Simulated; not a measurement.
Neutral manganese, 25 electrons, occupied as [Ar] 3d5 4s2 (the NIST ground configuration).

All-electron calculation, non-relativistic Kohn-Sham, LDA (Slater exchange, Perdew-Wang correlation), spin-polarised, spherical densities, point nucleus; open shells are filled with parallel spins first. Program: a radial shooting solver on a logarithmic mesh with Libxc functionals.

Energy parts (hartree):
| part | energy |
|---|---|
| total | -1148.63410 |
| kinetic | 1147.20589 |
| electron-nucleus | -2732.06395 |
| Hartree | 485.84782 |
| exchange-correlation | -49.62386 |

Orbitals (lengths in bohr, moments of r in powers of bohr):
| orbital | occ. | eigenvalue (hartree) | <r^4> | <1/r> |
|---|---|---|---|---|
| 1s up | 1 | -233.6579 | 0.00006639 | 24.48 |
| 1s down | 1 | -233.6573 | 0.00006639 | 24.48 |
| 2s up | 1 | -26.86395 | 0.01567 | 5.204 |
| 2s down | 1 | -26.77981 | 0.01554 | 5.214 |
| 2p up | 3 | -23.05440 | 0.01180 | 5.161 |
| 2p down | 3 | -22.99010 | 0.01167 | 5.170 |
| 3s up | 1 | -3.12996 | 1.195 | 1.641 |
| 3s down | 1 | -2.94826 | 1.228 | 1.632 |
| 3p up | 3 | -2.04406 | 1.669 | 1.518 |
| 3p down | 3 | -1.86643 | 1.758 | 1.506 |
| 3d up | 5 | -0.31495 | 9.846 | 1.150 |
| 3d down | 0 | -0.16064 | 22.68 | 1.072 |
| 4s up | 1 | -0.20578 | 191.2 | 0.4331 |
| 4s down | 1 | -0.16884 | 270.8 | 0.3950 |
| 4p up | 0 | -0.06169 | 885.2 | 0.3068 |
| 4p down | 0 | -0.04714 | 1369 | 0.2718 |
| 5s up | 0 | -0.00239 | 181800 | 0.09838 |
| 5s down | 0 | -0.00108 | 664300 | 0.08114 |

The highest occupied level is 4s down at -4.594 eV. The density falls to 0.001 e/bohr^3 at r = 4.56 bohr. For comparison, the ionisation energy in NIST's Atomic Spectra Database is 7.434 eV (measured). In exact Kohn-Sham theory the highest level is minus the ionisation energy, but local and semilocal functionals leave it too shallow, through self-interaction and a potential that decays too fast; potentials with the right tail come closer. Virial ratio -V/T = 2.00124. The electron density at the nucleus is 1.052e+04 e/bohr^3. Summed over all electrons, <r^2> = 40.68 bohr^2, which gives a Langevin (diamagnetic) susceptibility term of -32.2 x 10^-6 cm^3/mol.

Run time: the run behind this needed 0.11 s of wall time on one thread (processor not recorded).
